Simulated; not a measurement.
```yaml
crystal:
  periodic: [false, false, false]
  atoms:
    - {symbol: C, position_ang: [0.294099, 0.706879, -1.273658]}
    - {symbol: C, position_ang: [-0.296367, -0.269066, -0.264609]}
    - {symbol: C, position_ang: [-1.214813, 0.448348, 0.716981]}
    - {symbol: In, position_ang: [1.284006, -1.318647, 0.811273]}
    - {symbol: H, position_ang: [-0.499941, 1.251815, -1.801605]}
    - {symbol: H, position_ang: [0.925542, 1.458092, -0.788224]}
    - {symbol: H, position_ang: [0.901800, 0.209145, -2.035109]}
    - {symbol: H, position_ang: [-0.875474, -1.027290, -0.800332]}
    - {symbol: H, position_ang: [-0.671324, 1.187426, 1.314799]}
    - {symbol: H, position_ang: [-1.709152, -0.238142, 1.410816]}
    - {symbol: H, position_ang: [-2.006571, 0.992353, 0.184733]}
    - {symbol: H, position_ang: [1.427451, -3.044481, 0.846054]}
    - {symbol: H, position_ang: [2.440734, -0.356431, 1.678893]}
basis:
  gaussian: {orbitals: def2-mTZVPP}
total_charge: -2
magnetization: {spin_polarized: true, initial_magnetization: 0}
hamiltonian: {xc: {name: PBE0-DH}}
```

```sh
$ dft run in.yaml --threads 2 --pin off --events-out ev --progress --plain --max-ram 32768MiB --backend cpu
```

It prints (some lines left out):

```
Functional definition: PBE0-DH
1395 factors; integrals over basis functions are off by at most 1.0e-3 eV
mean field evaluation 1: about -8414.8611 eV, gradient 1.8e1 eV
mean field evaluation 2: about -8414.8438 eV, gradient 1.8e1 eV
mean field evaluation 4: about -8417.8001 eV, gradient 2.8e0 eV
mean field evaluation 8: about -8417.8449 eV, gradient 7.5e-2 eV
mean field evaluation 16: about -8417.8449 eV, gradient 2.0e-4 eV
mean field -8417.84491307 eV, -309.3500947353 hartree, gradient 1.2e-6 eV, S^2 0.000000; 6 other end points of the search recorded, 0 dependent functions left out
7 core orbitals not correlated: weight in the atoms' cores, before any rotation towards them, 1.000 or more for the frozen orbitals, at most 0.000 for the correlated occupied ones
reference -8417.84493970 eV, -309.3500957136 hartree; 18, 18 occupied and 113, 113 virtual orbitals, 1395 factors
second order -21.22144316 eV of doubles, -0.00000000 eV of singles
Total energy: -8420.49762009 eV, -309.4475799200 hartree
```

Task: What is wrong with this run?

Result: The charge is far from anything that the molecule holds. Self-consistency was reached. The result belongs to that input, not to the molecule as meant.
